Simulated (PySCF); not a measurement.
# NMR parameters from quadrupole coupling constants

Zr(C5H4CN)Cl3, C6H4Cl3NZr (singlet state).
Structure used (PBE0-D3(BJ)/def2-SVP), in Å, numbered top down from 1:
```xyz
15
C6H4Cl3NZr angstrom
Zr    -0.0191    0.1984   -1.4414
C      0.4222   -0.7805    0.8258
C      1.1695   -1.9892    0.9158
N      1.7758   -2.9733    0.9999
C     -0.9952   -0.6809    0.7057
C     -1.3204    0.6882    0.6461
C     -0.1173    1.4392    0.7389
C      0.9602    0.5398    0.8549
H     -1.6843   -1.5216    0.6542
H     -2.3214    1.1021    0.5298
H     -0.0403    2.5254    0.7062
H      2.0168    0.7877    0.9369
Cl     2.2090    0.2022   -2.1702
Cl    -1.0442    2.0540   -2.4396
Cl    -1.0441   -1.6677   -2.4188
```

Computed at PBE0/pcSseg-1 (def2-TZVP on Zr) (PySCF, non-relativistic but for the core potentials past Kr):

```
atom            environment  nucleus  spin I    Q (b)  CQ = χzz (MHz)      η
  N4   nitrogen bonded to C      14N       1  0.02044          -4.625  0.108
Cl13  chlorine bonded to Zr     35Cl     3/2  -0.0817         -12.425  0.474
Cl14  chlorine bonded to Zr     35Cl     3/2  -0.0817         -12.229  0.512
Cl15  chlorine bonded to Zr     35Cl     3/2  -0.0817         -12.525  0.454
```

Q: Recover the principal values of the field gradient from CQ = 234.96 MHz × Q × Vzz, η = (Vxx − Vyy)/Vzz and a zero trace.

A: Vxx = −Vzz(1 − η)/2 and Vyy = −Vzz(1 + η)/2, in au:

```json
{"atom": "N4", "Vxx (au)": "0.429", "Vyy (au)": "0.534", "Vzz (au)": "-0.963", "Vzz (10²¹ V/m²)": "-9.36"}
{"atom": "Cl13", "Vxx (au)": "-0.170", "Vyy (au)": "-0.477", "Vzz (au)": "0.647", "Vzz (10²¹ V/m²)": "6.29"}
{"atom": "Cl14", "Vxx (au)": "-0.155", "Vyy (au)": "-0.482", "Vzz (au)": "0.637", "Vzz (10²¹ V/m²)": "6.19"}
{"atom": "Cl15", "Vxx (au)": "-0.178", "Vyy (au)": "-0.474", "Vzz (au)": "0.652", "Vzz (10²¹ V/m²)": "6.34"}
```

Q: Give the quadrupolar product PQ = |CQ|√(1 + η²/3), the quadrupolar frequency νQ = 3|CQ|/[2I(2I − 1)] and the Larmor frequency ν0 = |g| × 7.62259 MHz/T × B at 7.05 T, with g(14N) = 0.40376, g(35Cl) = 0.54792.

A: 
```csv
atom,PQ (MHz),νQ (MHz),ν0 (MHz),νQ/ν0
N4,4.634,6.937,21.70,0.320
Cl13,12.88,6.213,29.44,0.211
Cl14,12.75,6.115,29.44,0.208
Cl15,12.95,6.263,29.44,0.213
```

For N4: PQ = 4.625 × 1.0020, νQ = 4.625 × 1.5000, ν0 = 3.0777 MHz/T × 7.05 T.

For N4 νQ isn't small against ν0, so the high-field expansions of solid-state NMR fail there at this field.

Q: Quadrupolar 1/T1 and linewidth for τc = 4 ps (extreme narrowing, isotropic tumbling)?

A: Rate = (3π²/10) PQ² τc (2I + 3)/[I²(2I − 1)], the same for T1 and T2; width = rate/π.

```
        site  spin factor (2I + 3)/[I²(2I − 1)]  1/T1 (s⁻¹)  T1 (ms)  linewidth (Hz)
   14N at N4                              5.000        1270    0.787             405
35Cl at Cl13                              1.333        2620    0.382             834
35Cl at Cl14                              1.333        2570    0.389             817
35Cl at Cl15                              1.333        2650    0.378             843
```

The couplings are those of the rigid, isolated species; surroundings and motion change them. Atoms past krypton carry effective core potentials; spin–orbit coupling is left out. These gradients aren't converged with respect to the basis.

These values come from a run that also computed NMR shieldings. Hardware: Arm Neoverse V1, one thread (shared host). Cost: 91 s of wall time (grids of density and orbitals included), 1.4 GiB resident at most.
